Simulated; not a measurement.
Species: Ra46+. Configuration: [Kr] 4d5 6f1 (not the ground configuration). Calculated with a radial shooting solver on a logarithmic mesh with Libxc functionals: scalar-relativistic Kohn-Sham, PBE, spin-polarised, spherical densities, finite nucleus; open shells are filled with parallel spins first (spin-orbit coupling, left out, can overturn this in heavy ions); Fermi nuclear charge, rms radius 5.7211 fm.

Unscreened Slater integrals over Kohn-Sham orbitals (hartree). They are taken over the spin-up orbitals.

integral,value
"F0(6f,6f)",0.97518
"F2(6f,6f)",0.49652
"F4(6f,6f)",0.34643
"F6(6f,6f)",0.26839
"F0(6f,4d)",1.2932
"F2(6f,4d)",0.33003
"F4(6f,4d)",0.15864
"G1(6f,4d)",0.076826
"G3(6f,4d)",0.077429
"G5(6f,4d)",0.069142
"F0(6f,4p)",1.2918
"F2(6f,4p)",0.33242
"G2(6f,4p)",0.083125
"G4(6f,4p)",0.074154
"F0(6f,4s)",1.3012
"G3(6f,4s)",0.067947
"F0(4d,4d)",2.7147
"F2(4d,4d)",1.3818
"F4(4d,4d)",0.94259
"F0(4d,4p)",2.7036
"F2(4d,4p)",1.3820
"G1(4d,4p)",1.7128
"G3(4d,4p)",1.1001
"F0(4d,4s)",2.7613
"G2(4d,4s)",1.3757
"F0(4p,4p)",2.7009
"F2(4p,4p)",1.4036
"F0(4p,4s)",2.7565
"G1(4p,4s)",1.8514
"F0(4s,4s)",2.8185

Derived for the open shells (J is the average intra-shell exchange parameter used in DFT+U). 4d: Racah B = F2/49 - 5 F4/441 = 0.01751 hartree, C = 35 F4/441 = 0.07481 hartree, C/B = 4.27, F4/F2 = 0.682, J = (F2 + F4)/14 = 0.1660 hartree. 6f: F4/F2 = 0.698, F6/F2 = 0.541, J = (286 F2 + 195 F4 + 250 F6)/6435 = 0.04299 hartree.

Cost: the calculation behind this took 0.19 s of wall time on one thread (processor not recorded).
